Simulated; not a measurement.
Ra22+, 66 electrons, occupied as [Kr] 4d10 4f14 5s2 5p4. Calculated with a radial shooting solver on a logarithmic mesh with Libxc functionals: scalar-relativistic Kohn-Sham, exchange-only LDA, spin-polarised, spherical densities, point nucleus; open shells are filled with parallel spins first (spin-orbit coupling, left out, can overturn this in heavy ions).

Radial electron density D(r) = 4 pi r^2 rho(r):

```
   r/bohr * D(r) (the largest magnitude, 170, reaches the edge; | marks zero)
0.0008493 |    *
 0.000973 |     *
 0.001106 |      *
 0.001267 |       *
 0.001452 |        *
 0.001663 |          *
  0.00189 |            *
 0.002165 |              *
 0.002481 |                 *
  0.00282 |                   *
  0.00323 |                      *
 0.003701 |                         *
 0.004207 |                            *
 0.004819 |                               *
 0.005521 |                                  *
 0.006326 |                                    *
  0.00719 |                                      *
 0.008237 |                                       *
 0.009437 |                                        *
  0.01073 |                                       *
  0.01229 |                                      *
  0.01408 |                                     *
    0.016 |                                   *
  0.01833 |                                   *
    0.021 |                                   *
  0.02406 |                                      *
  0.02735 |                                         *
  0.03133 |                                              *
   0.0359 |                                                  *
   0.0408 |                                                     *
  0.04674 |                                                      *
  0.05355 |                                                    *
  0.06086 |                                                *
  0.06973 |                                            *
  0.07989 |                                          *
  0.09153 |                                            *
    0.104 |                                                *
   0.1192 |                                                   *
   0.1365 |                                                   *
   0.1552 |                                              *
   0.1778 |                                      *
   0.2037 |                                *
   0.2315 |                              *
   0.2652 |                                *
   0.3039 |                                   *
   0.3482 |                                  *
   0.3957 |                             *
   0.4533 |                     *
   0.5194 |              *
   0.5903 |         *
   0.6763 |      *
   0.7748 |    *
   0.8806 |  *
    1.009 | *
    1.156 |*
    1.324 *
    1.505 *
    1.724 *
    1.976 *
```

D(r) has 4 maxima, at r = 0.00936, 0.0449, 0.126, 0.316 bohr, and minima at 0.0185, 0.0799, 0.226 bohr, inside which lie 1.85, 10.87, 30.22 electrons.

The calculation behind this took 0.29 s of wall time on one thread (processor not recorded).
